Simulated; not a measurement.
Reactions of C3H6BF, SMILES `BC1(F)CC1`.

Gas-phase electronic energies from the program, PBE0-D4/def2-TZVP geometries. CCSD(T)/CBS adds triple-zeta CCSD(T) − MP2 to the extrapolated MP2 energy (def2 sets, frozen cores). This one scheme is used for every species, atoms too. For atomizations the MP2-based limit and the directly extrapolated one differ by several kJ/mol either way, and by 10 to 25 for some Ge, Se and Sn compounds, so smaller differences from it don't rank the levels. DFT in def2-TZVPP. No spin–orbit coupling; open shells (•) take unrestricted orbitals. Spin–orbit coupling would lower the free atoms: a little for B, C, F. Elements past krypton have def2 core potentials. Bonds to I are less sure, by a few kJ/mol each and by 10 to 20 or more in all where they break to atoms, as the def2 sets lack core-valence functions. One conformer a species, not always the lowest.

```csv
reaction,r2SCAN-D4 (kcal/mol),PBE-D4 (kcal/mol),ωB97X-V (kcal/mol),MP2/CBS(def2) (kcal/mol),CCSD(T)/CBS(def2) (kcal/mol)
`BC1(F)CC1` + `CC(=O)O` → `BOC(C)=O` + `FC1CC1`,-17.3,-16.4,-18.8,-18.4,-19.0
`BC1(F)CC1` + `C[SiH2]B[SiH3]` → `B[SiH2]B[SiH2]C` + `FC1CC1`,10.0,8.7,10.3,11.5,10.0
`BC1(F)CC1` → B• + 3 C• + F• + 6 H•,1045.5,1066.7,1041.5,1054.7,1033.4
`BC1(F)CC1` + `OC([SiH3])[SiH3]` → `BOC([SiH3])[SiH3]` + `FC1CC1`,-28.3,-27.9,-29.2,-28.9,-29.1
`BC1(F)CC1` + `N=C=O` → `BN=C=O` + `FC1CC1`,-19.4,-19.0,-19.8,-19.6,-19.3
`BC1(F)CC1` + H₂ → `FC1CC1` + BH₃,6.1,6.8,3.0,5.0,3.8
`BC1(F)CC1` + HI → `FC1(I)CC1` + BH₃,22.2,21.7,20.9,18.3,19.8
`BC1(F)CC1` + `O[SiH2]S` → `BO[SiH2]S` + `FC1CC1`,-23.8,-23.0,-25.3,-24.5,-24.9
`BC1(F)CC1` + H₂ → `BC1CC1` + H–F,-21.3,-21.6,-21.9,-27.9,-25.9
`BC1(F)CC1` + `OCF` → `BOCF` + `FC1CC1`,-24.4,-23.5,-25.5,-24.9,-25.2
```

Largest T1 diagnostic: 0.018, for `N=C=O`.

Wall-clock times of runs on species here (2 to 15 atoms): PBE-D4/def2-TZVPP single point (20 runs), 0.1 to 4.4 s each; r2SCAN-D4/def2-TZVPP single point (20 runs), 0.2 to 8.5 s each; PBE0-D4/def2-TZVP relaxation (20 runs), 0.15 s to 2.1 min each; PBE0-D4/def2-TZVP vibrational analysis (18 runs), 0.15 s to 3.8 min each. They ran on 2 to 4 threads of various AMD EPYC, Arm Neoverse and Intel Xeon processors (where recorded). Some hosts were shared with other jobs. The program was a development build.
